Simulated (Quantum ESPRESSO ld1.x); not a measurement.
ld1.x (Quantum ESPRESSO 7.5) input

```
 &input
    zed=88.0,
    iswitch=1,
    rel=1,
    lsd=1,
    dft='PW',
    config='[Ar] 3d9.5 4s2 4p4 5p0.5 5s0 4d0',
    prefix='ld1',
    max_out_wfc=37,
    file_charge='ld1.rho',
 /
```

Command: `OMP_NUM_THREADS=1 ld1.x < ld1.in > ld1.out`

It prints:

```
     Program LD1 v.7.5 starts

     --------------------------- All-electron run ----------------------------

     scalar relativistic calculation

     atomic number is 88.00
     dft =PW   lsd =1 sic =0 latt =0  beta=0.20 tr2=1.0E-14
     Exchange-correlation= PW
                           (   1   4   0   0   0   0   0)
     mesh =2137 r(mesh) = 100.55081 a.u. xmin = -8.00 dx = 0.00800
     1 Ry =  13.60569312 eV, c = 137.03599908

     n l     nl                  e(Ry)          e(Ha)          e(eV)
     1 0     1S 1( 1.00)     -7882.1942     -3941.0971   -107242.7149
     2 0     2S 1( 1.00)     -1631.4683      -815.7342    -22197.2577
     2 1     2P 1( 3.00)     -1410.1809      -705.0904    -19186.4880
     3 0     3S 1( 1.00)      -562.1843      -281.0922     -7648.9076
     3 1     3P 1( 3.00)      -499.4686      -249.7343     -6795.6167
     3 2     3D 1( 5.00)      -444.0529      -222.0264     -6041.6469
     4 0     4S 1( 1.00)      -270.5210      -135.2605     -3680.6253
     4 1     4P 1( 3.00)      -246.9910      -123.4955     -3360.4837
     5 1     5P 1( 0.50)      -147.4546       -73.7273     -2006.2226
     5 0     5S 1( 0.00)      -158.4754       -79.2377     -2156.1673
     4 2     4D 1( 0.00)      -224.9207      -112.4604     -3060.2023
     1 0     1S 2( 1.00)     -7881.9450     -3940.9725   -107239.3254
     2 0     2S 2( 1.00)     -1631.1407      -815.5704    -22192.8000
     2 1     2P 2( 3.00)     -1409.8286      -704.9143    -19181.6954
     3 0     3S 2( 1.00)      -561.7665      -280.8833     -7643.2231
     3 1     3P 2( 3.00)      -499.0340      -249.5170     -6789.7035
     3 2     3D 2( 4.50)      -443.5967      -221.7984     -6035.4406
     4 0     4S 2( 1.00)      -269.6827      -134.8414     -3669.2204
     4 1     4P 2( 1.00)      -246.1488      -123.0744     -3349.0252
     5 1     5P 2( 0.00)      -146.7783       -73.3892     -1997.0207
     5 0     5S 2( 0.00)      -157.7871       -78.8936     -2146.8030
     4 2     4D 2( 0.00)      -224.1023      -112.0512     -3049.0676

     final scf error:  8.6E-15 reached in  18 iterations

     Etot =  -45265.103835 Ry,  -22632.551918 Ha, -615863.111962 eV
     Total magnetization:    3.00 Bohr mag.

     Ekin =   53052.697089 Ry,   26526.348544 Ha,  721818.715939 eV
     Encl = -105756.003363 Ry,  -52878.001682 Ha,-1438883.727673 eV
     Eh   =    8039.535713 Ry,    4019.767857 Ha,  109383.455766 eV
     Exc  =    -601.333274 Ry,    -300.666637 Ha,   -8181.555994 eV

     normalization and overlap integrals

     s(1S/1S) =  1.000000  <r> =   0.0146  <r2> =    0.0003  r(max) =   0.0088
     s(1S/2S) = -0.048542
     s(1S/3S) = -0.021619
     s(1S/4S) = -0.012253
     s(1S/5S) = -0.008120
     s(2S/2S) =  1.000000  <r> =   0.0611  <r2> =    0.0044  r(max) =   0.0515
     s(2S/3S) = -0.014142
     s(2S/4S) = -0.007586
     s(2S/5S) = -0.004936
     s(2P/2P) =  1.000000  <r> =   0.0563  <r2> =    0.0039  r(max) =   0.0436
     s(2P/3P) = -0.010828
     s(2P/4P) = -0.005674
     s(2P/5P) = -0.003685
     s(3S/3S) =  1.000000  <r> =   0.1553  <r2> =    0.0276  r(max) =   0.1447
     s(3S/4S) = -0.005694
     s(3S/5S) = -0.003485
     s(3P/3P) =  1.000000  <r> =   0.1576  <r2> =    0.0288  r(max) =   0.1458
     s(3P/4P) = -0.004872
     s(3P/5P) = -0.002958
     s(3D/3D) =  1.000000  <r> =   0.1422  <r2> =    0.0235  r(max) =   0.1184
     s(3D/4D) = -0.003703
     s(4S/4S) =  1.000000  <r> =   0.3083  <r2> =    0.1070  r(max) =   0.3044
     s(4S/5S) = -0.002869
     s(4P/4P) =  1.000000  <r> =   0.3200  <r2> =    0.1159  r(max) =   0.3168
     s(4P/5P) = -0.002569
     s(5P/5P) =  1.000000  <r> =   0.5394  <r2> =    0.3269  r(max) =   0.5636
     s(5S/5S) =  1.000000  <r> =   0.5185  <r2> =    0.3008  r(max) =   0.5372
     s(4D/4D) =  1.000000  <r> =   0.3153  <r2> =    0.1137  r(max) =   0.3093
     s(1S/1S) =  1.000000  <r> =   0.0146  <r2> =    0.0003  r(max) =   0.0088
     s(1S/2S) = -0.048545
     s(1S/3S) = -0.021615
     s(1S/4S) = -0.012258
     s(1S/5S) = -0.008117
     s(2S/2S) =  1.000000  <r> =   0.0611  <r2> =    0.0044  r(max) =   0.0515
     s(2S/3S) = -0.014141
     s(2S/4S) = -0.007589
     s(2S/5S) = -0.004934
     s(2P/2P) =  1.000000  <r> =   0.0563  <r2> =    0.0039  r(max) =   0.0436
     s(2P/3P) = -0.010828
     s(2P/4P) = -0.005675
     s(2P/5P) = -0.003682
     s(3S/3S) =  1.000000  <r> =   0.1553  <r2> =    0.0276  r(max) =   0.1447
     s(3S/4S) = -0.005695
     s(3S/5S) = -0.003483
     s(3P/3P) =  1.000000  <r> =   0.1576  <r2> =    0.0288  r(max) =   0.1458
     s(3P/4P) = -0.004872
     s(3P/5P) = -0.002956
     s(3D/3D) =  1.000000  <r> =   0.1422  <r2> =    0.0235  r(max) =   0.1184
     s(3D/4D) = -0.003705
     s(4S/4S) =  1.000000  <r> =   0.3083  <r2> =    0.1069  r(max) =   0.3044
     s(4S/5S) = -0.002869
     s(4P/4P) =  1.000000  <r> =   0.3200  <r2> =    0.1159  r(max) =   0.3168
     s(4P/5P) = -0.002568
     s(5P/5P) =  1.000000  <r> =   0.5400  <r2> =    0.3276  r(max) =   0.5636
     s(5S/5S) =  1.000000  <r> =   0.5189  <r2> =    0.3012  r(max) =   0.5372
     s(4D/4D) =  1.000000  <r> =   0.3153  <r2> =    0.1137  r(max) =   0.3093

     ------------------------ End of All-electron run ------------------------
```

Run on one thread of a shared host, so times are rough (Intel(R) Xeon(R) Processor @ 2.60GHz): 0.47 s of CPU time, 2.1 s wall, 18 iterations on 2137 mesh points.
